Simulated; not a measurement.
# C2H8OSiZn: structure from calculated spectroscopic constants

These gas-phase data were calculated for one isomer of C2H8OSiZn at B3LYP-D3(BJ)/def2-SVP (harmonic, unscaled wavenumbers; equilibrium rotational constants with average atomic masses):

```
rotational constants            : 4.04, 1.408, 1.092 GHz
all wavenumbers above 1500 cm⁻¹ : 3099, 3076, 3060, 3019, 3002, 2202, 2166, 1935
```

Candidates:

(1) `C[SiH](C)[O][ZnH]`, a singlet
(2) `CC[SiH2][O][ZnH]`, a singlet

**Question.** Assign the data to one candidate and say why.

**Answer.** Candidate (2). 2 modes lie between 2000 and 2380 cm⁻¹, one for each Si–H bond, while (1) has 1.

The same quantities for all candidates:

```
     rotational constants (GHz)                     wavenumbers above 1500 cm⁻¹  E above the lowest, B3LYP-D3(BJ)/def2-SVP (kcal/mol)
(1)        5.489, 1.109, 0.9703  3120, 3114, 3109, 3106, 3025, 3019, 2156, 1933                                                   0.0
(2)          4.04, 1.408, 1.092  3099, 3076, 3060, 3019, 3002, 2202, 2166, 1935                                                  11.1
```

Each candidate is one conformer. Programs: an electronic-structure code.

Time and hardware: 4 timed runs behind this (inputs of 13 atoms) took 63 s to 4.5 min of wall time each, on 2 threads of Arm Neoverse V1. Launch command: `dft run input.yaml --threads 2 --pin off --max-ram 4350MiB --events-out events.jsonl --progress --plain --runs-dir runs`. The hosts were shared, so the times are rough. The program was a development build.
